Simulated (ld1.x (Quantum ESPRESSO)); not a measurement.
# Scattering properties, TM potential for silver

```
Element                 : silver (Ag)
Generator               : ld1.x (Quantum ESPRESSO) 7.5
Type                    : norm-conserving Troullier–Martins (Kleinman–Bylander form)
Functional              : PBE
Relativity              : scalar-relativistic
Frozen core             : [Ar] 3d10
Valence charge          : 19
Reference configuration : 4s2 4p6 4d10 5s1 5p0
Partial waves           : 4p (bound): rc 1.15 bohr; 4d (bound): rc 1.60 bohr; 4s (bound): rc 1.50 bohr
Local potential         : the s channel
Core correction         : Bessel-smoothed model core, default radius (core density twice the valence density)
```

Occupied shells without a wave of their own: 5s. They enter only through the test configuration that unscreens the potential, and ld1.x also counts them in the model core charge.

The phase is arctan(r·u′/u) with u = r·R(r), unwrapped; energies in Ry, scanned from -9 to 5 Ry. A pole is an energy at which the radial function vanishes at the test radius. The pseudo phase is shifted by a multiple of π to meet the all-electron one at the reference energy, and phase errors are pseudo minus all-electron; the curves can meet again beyond the range given. Levels narrower than the energy grid can be missing from the lists of poles.

**Question.** For each channel, where are the poles, and over which energies does the pseudopotential scatter like the atom?

**Answer.**

```json
{"channel": "s", "radius (bohr)": "1.74", "reference energy (Ry)": "-6.99", "poles, all-electron": "-6.63", "poles, pseudo": "-6.64", "unbroken range about the reference energy with phases within 0.05 rad": "-7.2 to -2.3", "phase error 1 Ry above the reference energy (rad)": "-0.005"}
{"channel": "p", "radius (bohr)": "1.74", "reference energy (Ry)": "-4.30", "poles, all-electron": "-3.68", "poles, pseudo": "-3.69", "unbroken range about the reference energy with phases within 0.05 rad": "below 0.0", "phase error 1 Ry above the reference energy (rad)": "-0.005"}
{"channel": "d", "radius (bohr)": "1.74", "reference energy (Ry)": "-0.55", "poles, all-electron": "0.98", "poles, pseudo": "0.88", "unbroken range about the reference energy with phases within 0.05 rad": "below 2.7", "phase error 1 Ry above the reference energy (rad)": "-0.010"}
```

The potential misses its own reference levels by up to 1.7 eV, so it is not fit for use. ld1.x takes every shell without a wave as core, so the model core holds the 5s electrons as well and exchange and correlation see them twice. This cancels in the reference configuration, but the file is broken for other ones, and its errors say nothing about a proper core correction.

Phases in the p channel:

```json
{"E (Ry)": "-9.00", "all-electron": "1.344", "pseudo": "1.342"}
{"E (Ry)": "-8.52", "all-electron": "1.333", "pseudo": "1.330"}
{"E (Ry)": "-8.04", "all-electron": "1.319", "pseudo": "1.316"}
{"E (Ry)": "-7.56", "all-electron": "1.302", "pseudo": "1.298"}
{"E (Ry)": "-7.08", "all-electron": "1.279", "pseudo": "1.274"}
{"E (Ry)": "-6.60", "all-electron": "1.246", "pseudo": "1.241"}
{"E (Ry)": "-6.12", "all-electron": "1.195", "pseudo": "1.188"}
{"E (Ry)": "-5.64", "all-electron": "1.098", "pseudo": "1.088"}
{"E (Ry)": "-5.16", "all-electron": "0.831", "pseudo": "0.810"}
{"E (Ry)": "-4.68", "all-electron": "-0.417", "pseudo": "-0.447"}
{"E (Ry)": "-4.20", "all-electron": "-1.353", "pseudo": "-1.356"}
{"E (Ry)": "-3.72", "all-electron": "-1.560", "pseudo": "-1.564"}
{"E (Ry)": "-3.24", "all-electron": "-1.647", "pseudo": "-1.653"}
{"E (Ry)": "-2.76", "all-electron": "-1.699", "pseudo": "-1.708"}
{"E (Ry)": "-2.28", "all-electron": "-1.737", "pseudo": "-1.748"}
{"E (Ry)": "-1.80", "all-electron": "-1.769", "pseudo": "-1.784"}
{"E (Ry)": "-1.32", "all-electron": "-1.799", "pseudo": "-1.819"}
{"E (Ry)": "-0.84", "all-electron": "-1.829", "pseudo": "-1.856"}
{"E (Ry)": "-0.36", "all-electron": "-1.862", "pseudo": "-1.899"}
{"E (Ry)": "0.12", "all-electron": "-1.899", "pseudo": "-1.950"}
{"E (Ry)": "0.60", "all-electron": "-1.942", "pseudo": "-2.018"}
{"E (Ry)": "1.08", "all-electron": "-1.997", "pseudo": "-2.110"}
{"E (Ry)": "1.56", "all-electron": "-2.068", "pseudo": "-2.247"}
{"E (Ry)": "2.04", "all-electron": "-2.165", "pseudo": "-2.466"}
{"E (Ry)": "2.52", "all-electron": "-2.304", "pseudo": "-2.822"}
{"E (Ry)": "3.00", "all-electron": "-2.515", "pseudo": "-3.318"}
{"E (Ry)": "3.48", "all-electron": "-2.832", "pseudo": "-3.777"}
{"E (Ry)": "3.96", "all-electron": "-3.251", "pseudo": "-4.079"}
{"E (Ry)": "4.44", "all-electron": "-3.659", "pseudo": "-4.263"}
{"E (Ry)": "4.92", "all-electron": "-3.960", "pseudo": "-4.380"}
```

Cost: the run behind this took 3.6 s on one thread (processor not recorded).
